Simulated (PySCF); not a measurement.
Two species compared at the same levels of theory.

First species: C₃H₁₀F₂OSi₃.
SMILES with atom numbers: `[F:1][CH2:2][SiH2:3]/[C:4]([F:5])=[CH:6]\[SiH2:7][O:8][SiH3:9]` (hydrogens: H10, H11 on C2; H12, H13 on Si3; H14 on C6; H15, H16 on Si7; H17, H18, H19 on Si9)

Cartesian coordinates in Å at the GFN2-xTB level; atoms count from 1:
```xyz
19
C3H10F2OSi3 angstrom
F     -3.1947    1.7820   -1.6762
C     -2.9219    0.4940   -1.2538
Si    -1.1332    0.4096   -0.5611
C     -0.9121   -1.4281   -0.1347
F     -2.0266   -2.1799   -0.4087
C      0.1411   -2.0603    0.3645
Si     1.7859   -1.3016    0.8323
O      1.6719    0.3037    0.6347
Si     2.2914    1.7929    0.8586
H     -3.0769   -0.1519   -2.1215
H     -3.6840    0.2491   -0.5095
H     -0.2095    0.8111   -1.6221
H     -1.0635    1.2532    0.6321
H      0.0552   -3.1294    0.5226
H      2.8521   -1.7827   -0.0489
H      2.0864   -1.5743    2.2396
H      1.5442    2.3823    1.9667
H      2.0732    2.4702   -0.4143
H      3.7112    1.6695    1.1867
```

Second species: C₇H₈ClFSi.
SMILES with atom numbers: `[CH3:1]/[CH:2]=[CH:3]/[C:4]1=[C:5]([F:6])[SiH2:7][CH:8]=[C:9]1[Cl:10]` (hydrogens: H11, H12, H13 on C1; H14 on C2; H15 on C3; H16, H17 on Si7; H18 on C8)

Structure used (GFN2-xTB), in Å, numbered top down from 1:
```xyz
18
C7H8ClFSi angstrom
C      3.3613   -0.3143   -0.3630
C      1.8951   -0.5620   -0.3151
C      1.0018    0.3642    0.0383
C     -0.4334    0.1939    0.1048
C     -1.1680   -0.9159   -0.1397
F     -0.6162   -2.0930   -0.5030
Si    -3.0267   -0.6506    0.0896
C     -2.6288    1.1295    0.5361
C     -1.3076    1.3227    0.4807
Cl    -0.5947    2.8545    0.8294
H      3.8796   -1.0018    0.3061
H      3.6026    0.7066   -0.0765
H      3.7362   -0.4975   -1.3703
H      1.5877   -1.5590   -0.5932
H      1.3584    1.3507    0.3060
H     -3.7746   -0.8039   -1.1556
H     -3.5722   -1.4371    1.1929
H     -3.3093    1.9193    0.8009
```

Levels: PBE0/pcSseg-1 for dipole moment, HOMO energy, LUMO energy and HOMO–LUMO gap; GFN2-xTB for rotational constant A and rotational constant C. Geometries: GFN2-xTB. Each species is one conformer at its optimised geometry, gas phase, non-relativistic unless stated; the electronic structure was computed with PySCF and density fitting.

Dipoles, sizes and rotational constants follow the conformer. The torsions of the flexible species, by atom-mapped SMILES:
- `[F:1][CH2:2][SiH2:3]/[C:4]([F:5])=[CH:6]\[SiH2:7][O:8][SiH3:9]`: F1–C2–Si3–C4 -177°, C2–Si3–C4–F5 0°, C4–C6–Si7–O8 5°, C6–Si7–O8–Si9 169°
- `[CH3:1]/[CH:2]=[CH:3]/[C:4]1=[C:5]([F:6])[SiH2:7][CH:8]=[C:9]1[Cl:10]`: C2–C3–C4–C5 2°

```json
{"property": "dipole moment", "column X": "2.48 D", "column Y": "0.67 D"}
{"property": "HOMO energy", "column X": "-7.85 eV", "column Y": "-6.24 eV"}
{"property": "LUMO energy", "column X": "-0.88 eV", "column Y": "-1.93 eV"}
{"property": "HOMO–LUMO gap", "column X": "6.97 eV", "column Y": "4.31 eV"}
{"property": "rotational constant A", "column X": "1.197 GHz", "column Y": "1.099 GHz"}
{"property": "rotational constant C", "column X": "0.390 GHz", "column Y": "0.470 GHz"}
```

Question: Which column belongs to which species?

Answer: Column X is the first species and column Y the second. The first has 19 atoms and 96 electrons, the second 18 and 90.

Question: How does each property change from the first species to the second?

Answer: dipole moment -1.81 D; HOMO energy +1.61 eV; LUMO energy -1.05 eV; HOMO–LUMO gap -2.66 eV; rotational constant A -0.098 GHz; rotational constant C +0.080 GHz.

On the first: The dipole matches unit charges of opposite sign 0.52 Å apart (1 e·Å = 4.8032 D).

On the second: In atomic units the dipole is 0.26 e·bohr (1 au = 2.5417 D).

Of two timed runs behind this (PBE0/pcSseg-1 NMR shielding; inputs of 18 to 19 atoms), the shorter took 43 s of wall time and the longer 2 min, on one thread of Arm Neoverse N1 or Arm Neoverse V2. The hosts were shared, so the times are rough.
